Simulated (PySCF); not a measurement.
## How does the mean 13C shielding change from PBE0/pcSseg-1 to PBE0/def2-TZVP?

Settings: PySCF, density fitting, no solvent, no relativity; the PBE0-D3(BJ)/def2-SVP geometry of a molecule is the same in every run. Shieldings use GIAOs. Basis functions per molecule: 68–149 in pcSseg-1, 111–253 in def2-TZVP.

Mean 13C shielding (ppm):

| molecule | PBE0/pcSseg-1 | PBE0/def2-TZVP |
| --- | --- | --- |
| FCCl | 89.5 | ? |
| OCc1ccco1 | 65.6 | 68.0 |
| OCc1ccoc1 | 64.7 | 67.2 |
| COc1ccoc1 | 66.2 | 69.0 |
| C=COC(=O)C=C | 45.5 | 48.7 |
| COc1ccco1 | 73.3 | 76.4 |
| O=CCB(F)F | 67.5 | 69.5 |

Predict the missing value of `FCCl` from the other molecules.

The basis change moves the other 6 molecules by +2.7 ppm on average (standard deviation 0.5), which puts `FCCl` at 89.5 + 2.7 = 92.2 ppm. A straight line through the pairs, y = 0.981x + 3.86, gives 91.7 ppm. The run gave 92.0 ppm: the mean change misses by 0.2, the line by 0.3 ppm.

Which of the two rules would one have trusted beforehand?

Leaving out each listed molecule in turn and predicting it from the rest, the mean change misses by 0.44 ppm on average and the line by 0.76; so the mean change, and for `FCCl` it was the closer one.

How even is the effect, and which conclusions about the order would change?

Among the 6 molecules with both values given it runs from +2.0 ppm for `O=CCB(F)F` to +3.2 ppm for `C=COC(=O)C=C`; `FCCl` moves by +2.5 ppm, inside this range. The change is of one sign for all of them. No pair among the 6 changes order.

The figures describe these molecules alone; neither level is taken as the truth.

Wall-clock times with 5 to 13 atoms in the input: PBE0/pcSseg-1 NMR shielding (7 runs), 2.7 to 21 s each; PBE0/def2-TZVP NMR shielding (7 runs), 4.4 to 44 s each. They ran on one thread of Arm Neoverse V2 (where recorded). This isn't a like-for-like benchmark. Some hosts were shared, so the times are rough.
